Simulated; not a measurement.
All-electron atom: the iron ion Fe+ in [Ar] 3d6 4s1 (the NIST ground configuration). Method: scalar-relativistic Kohn-Sham, LDA (Slater exchange, Perdew-Wang correlation), spin-polarised, spherical densities, finite nucleus; open shells are filled with parallel spins first; Fermi nuclear charge, rms radius 3.7377 fm; computed with a radial shooting solver on a logarithmic mesh with Libxc functionals.

X-ray form factor f0, the Fourier transform of the density (f0(0) = 25):

| sin(theta)/lambda (1/angstrom) | f0 (electrons) |
|---|---|
| 0.05 | 24.555 |
| 0.1 | 23.373 |
| 0.15 | 21.781 |
| 0.2 | 20.057 |
| 0.25 | 18.351 |
| 0.3 | 16.728 |
| 0.4 | 13.838 |
| 0.5 | 11.519 |
| 0.6 | 9.782 |
| 0.8 | 7.664 |
| 1 | 6.543 |
| 1.25 | 5.579 |
| 1.5 | 4.706 |
| 2 | 3.185 |

Run time: the run behind this needed 0.18 s of wall time on one thread (processor not recorded).
